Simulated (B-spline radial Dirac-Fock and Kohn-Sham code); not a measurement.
Subshell cross sections of Np, photon energy He I (21.22 eV)

System: atomic neptunium, configuration [Rn] 5f4 6d1 7s2.

The run's input, task.json:

```json
{"items": [{
  "Z": 93,
  "q": 0,
  "cfg": [[1, 0, 2], [2, 0, 2], [2, 1, 6], [3, 0, 2], [3, 1, 6], [3, 2, 10], [4, 0, 2], [4, 1, 6], [4, 2, 10], [4, 3, 14], [5, 0, 2], [5, 1, 6], [5, 2, 10], [5, 3, 4], [6, 0, 2], [6, 1, 6], [6, 2, 1], [7, 0, 2]],
  "A": 237,
  "rrms": 5.7436,
  "do": ["binding", "quiet", "photo", "scan"],
  "hv": [21.22, 40.81, 60, 80, 100, 150, 200, 300, 400, 600, 800, 1000, 1253.6, 1486.9, 2000, 2984.4, 4000, 5414.7, 6000, 8047.8, 9251.7, 12000, 15000, 17479.3, 22162.9, 30000, 40000, 59318.2, 80000, 100000, 150000, 200000]
}]}
```

Command: `python xray_run.py task.json out`

These are calculated numbers from a radial finite-basis atomic code; the model is independent-particle photoionisation in a Dirac-Hartree-Slater potential with a Latter tail, all multipoles, thresholds from Dirac-Fock ΔSCF. The asymmetry parameter β is from the dipole term alone. Kinetic energies are from the vacuum level. Open shells are spread statistically over j, without multiplet splitting.

```
subshell  electrons  binding (eV)  kinetic (eV)  σ (kb)     β
   5f5/2       1.71          7.44         13.78    1240  1.13
   5f7/2       2.29          6.54         14.68    2110  0.99
   6d3/2        0.4          4.66         16.56    1580  0.58
   6d5/2        0.6          4.39         16.83       ?     ?
      7s          2          5.33         15.89     236  0.02
```

Question: What are σ and β for 6d5/2?

Answer: σ = 2200 kb, the largest of all subshells and 30 % of the total, and β = 0.70.

At such low photon energies correlation between channels can change these cross sections by tens of per cent.
